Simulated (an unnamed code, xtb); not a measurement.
**Ranking isomers of C5H5FN+**

4 gas-phase structures of C5H5FN+, from a drawn sample of its isomers (lower ones may exist). Each was relaxed with GFN2-xTB:

A. `Fc1cc[nH+]cc1`, a singlet
B. `Fc1ccc[nH+]c1`, a singlet
C. `Fc1cccc[nH+]1`, a singlet
D. `FC1=CCC#[N+]C1`, a singlet

Problem. Make a reasoned guess at their ranking by r2SCAN-D4/def2-SVP//GFN2-xTB single-point energy.

Solution. Calculated order at r2SCAN-D4/def2-SVP//GFN2-xTB: A (0.0), C (2.1), B (4.9), D (86.6) kcal/mol.

Energies above the lowest of each column, in kcal/mol; the last columns are at r2SCAN-D4/def2-SVP geometries and were run for some of them only (a dash: not run or not comparable):

```
structure  GFN2-xTB  HF/STO-3G  r2SCAN-D4/def2-SVP//GFN2-xTB  r2SCAN-D4/def2-SVP  CCSD(T)/def2-SVP + ΔMP2/def2-TZVPP
        A       0.0        0.0                           0.0                 0.0                                 0.0
        C       1.3        1.3                           2.1                 2.0                                 2.3
        B       3.0        6.6                           4.9                 4.8                                 4.5
        D      67.7       93.5                          86.6                   –                                   –
```

Every level run on A puts it lowest or level with the lowest. Frequencies (GFN2-xTB) were run for A, B, C alone. ΔMP2 is the change of the MP2 energy from the smaller to the larger basis.

Over these structures GFN2-xTB departs from r2SCAN-D4/def2-SVP//GFN2-xTB by 6.8 kcal/mol on average once a common shift is removed. The r2SCAN-D4/def2-SVP//GFN2-xTB energy: about 2.4 s on a shared host (unnamed code, xtb 6.7.1).
